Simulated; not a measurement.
Task: Name a neutral molecule of C, N, S, Si and H with HOMO energy (PBE0/def2-TZVPP) between -6.95 and -6.65 eV and LUMO energy (ωB97M-V/def2-TZVPP) between 1.70 and 2.00 eV (PBE0-D4/def2-TZVP geometry).

Result: `CC(S)N[SiH3]` (-6.68 eV, 1.76 eV); `S[SiH]1CN1` (-6.84 eV, 1.96 eV); `NC([SiH3])S` (-6.81 eV, 1.77 eV); `[SiH3]NCS` (-6.80 eV, 1.73 eV); `CNC([SiH3])S` (-6.69 eV, 1.85 eV); `NCC([SiH3])S` (-6.87 eV, 1.92 eV). Other molecules can fit too; these were computed, each in one conformer that needn't be the lowest.

Wall-clock times of runs on species here: PBE0-D4/def2-TZVP vibrational analysis (2 runs), 3.2 to 4.2 min each. They ran on 2 to 4 threads of Intel Xeon Platinum 8259CL or Intel Xeon Platinum 8488C. Shared hosts; development build.
